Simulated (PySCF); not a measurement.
Compound: (H2Ga-mu-OMe)2, C₂H₁₀Ga₂O₂.
Bonds: Ga1–O4, Ga1–O9, O4–C5, O4–Ga6, Ga6–O9, O9–C10. Hydrogens: H2, H3 on Ga1; H11, H12, H13 on C5; H7, H8 on Ga6; H14, H15, H16 on C10.

The calculation used PySCF, TDDFT wB97X-D/def2-SVPD, vertical, gas phase, core orbitals frozen in the response. The structure is a single PBE0-D3(BJ)/def2-SVP conformer in the gas phase; no vibrational or solvent corrections. Relativistic effects, spin–orbit coupling among them, are left out although an element past zinc is present.

```json
{"state": "S1", "E (eV)": "6.32", "E (hartree)": "0.2323", "f": "0.0001", "|μ| (D)": "0.06", "main configurations (H = HOMO, L = LUMO)": "H→L (88%)"}
{"state": "S2", "E (eV)": "6.83", "E (hartree)": "0.2510", "f": "0.0001", "|μ| (D)": "0.06", "main configurations (H = HOMO, L = LUMO)": "H-1→L (62%), H→L+3 (32%)"}
{"state": "S3", "E (eV)": "7.30", "E (hartree)": "0.2681", "f": "0.0076", "|μ| (D)": "0.52", "main configurations (H = HOMO, L = LUMO)": "H-2→L (67%), H→L+4 (15%)"}
{"state": "S4", "E (eV)": "7.51", "E (hartree)": "0.2759", "f": "0.0000", "|μ| (D)": "0.03", "main configurations (H = HOMO, L = LUMO)": "H-3→L (91%)"}
{"state": "S5", "E (eV)": "7.55", "E (hartree)": "0.2773", "f": "0.0010", "|μ| (D)": "0.19", "main configurations (H = HOMO, L = LUMO)": "H→L+4 (64%), H-2→L (15%)"}
{"state": "S6", "E (eV)": "7.63", "E (hartree)": "0.2805", "f": "0.337", "|μ| (D)": "3.41", "main configurations (H = HOMO, L = LUMO)": "H→L+1 (72%)"}
{"state": "S7", "E (eV)": "7.80", "E (hartree)": "0.2867", "f": "0.0001", "|μ| (D)": "0.07", "main configurations (H = HOMO, L = LUMO)": "H→L+2 (55%), H-1→L+1 (23%), H-1→L+4 (12%)"}
{"state": "S8", "E (eV)": "7.82", "E (hartree)": "0.2875", "f": "0.0002", "|μ| (D)": "0.08", "main configurations (H = HOMO, L = LUMO)": "H-4→L (62%), H-1→L+3 (22%)"}
{"state": "S9", "E (eV)": "8.06", "E (hartree)": "0.2963", "f": "0.0021", "|μ| (D)": "0.26", "main configurations (H = HOMO, L = LUMO)": "H→L+3 (30%), H-5→L (20%), H-1→L (14%)"}
{"state": "S10", "E (eV)": "8.08", "E (hartree)": "0.2970", "f": "0.0006", "|μ| (D)": "0.15", "main configurations (H = HOMO, L = LUMO)": "H-1→L+4 (38%), H-1→L+1 (16%), H→L+7 (14%)"}
{"state": "S11", "E (eV)": "8.15", "E (hartree)": "0.2995", "f": "0.031", "|μ| (D)": "1.00", "main configurations (H = HOMO, L = LUMO)": "H-5→L (60%), H→L+3 (17%)"}
{"state": "S12", "E (eV)": "8.53", "E (hartree)": "0.3136", "f": "0.0014", "|μ| (D)": "0.21", "main configurations (H = HOMO, L = LUMO)": "H-2→L+4 (57%), H-2→L+1 (22%)"}
{"state": "S13", "E (eV)": "8.54", "E (hartree)": "0.3138", "f": "0.0002", "|μ| (D)": "0.07", "main configurations (H = HOMO, L = LUMO)": "H-2→L+1 (33%), H→L+6 (24%), H-2→L+4 (18%)"}
{"state": "S14", "E (eV)": "8.57", "E (hartree)": "0.3151", "f": "0.010", "|μ| (D)": "0.56", "main configurations (H = HOMO, L = LUMO)": "H-2→L+3 (77%)"}
```

Triplets (Tamm–Dancoff): T1 6.10 eV, H→L (84%), H-1→L+3 (9%); T2 6.53 eV, H-1→L (61%), H→L+3 (29%); T3 7.05 eV, H-2→L (48%), H→L+5 (21%), H→L+4 (12%); T4 7.21 eV, H→L+4 (34%), H→L+1 (28%), H-1→L+7 (16%).

The lowest singlet comes at 196 nm (610 kJ/mol) in the vacuum ultraviolet; it is dark (f under 0.0005); its leading configuration is HOMO→LUMO (88%). The strongest level in the table is S6 at 7.63 eV (162 nm, f = 0.337). S12/S13 lie within about 0.01 eV of each other. Löwdin shares by element: HOMO oxygen 32%, gallium 25% (atoms not listed hold the other 43%); LUMO gallium 41%, oxygen 18% (atoms not listed hold the other 41%). Orbital energies (eV): HOMO-3 -10.68, HOMO-2 -10.62, HOMO-1 -10.25, HOMO -9.53, LUMO 1.17, LUMO+1 1.61, LUMO+2 2.00. Of the 14 states listed, 3 reach f = 0.01 and 6 stay under 0.0005. The oscillator strengths of these states sum to 0.391; summed over the whole spectrum of an exact calculation they would give the number of electrons, 100 (Thomas–Reiche–Kuhn). All these states lie below the vertical ionisation energy of 9.69 eV (ΔSCF). Orbitals of the list HOMO-3 to LUMO+2 that lie within 0.01 eV of each other are written together with a slash and their weights summed (≥ marks a lower bound); for degenerate orbitals outside that list single weights are arbitrary. Singlets were solved by full linear response, triplets in the Tamm–Dancoff approximation. The highest level found (8.67 eV, f 0.012 so far) is left out, since the window may have cut off a degenerate partner.

Time: 16 min wall (grids of density and orbitals included); peak memory 1.4 GiB. Hardware: Intel Xeon at 2.50 GHz, one thread (shared host).
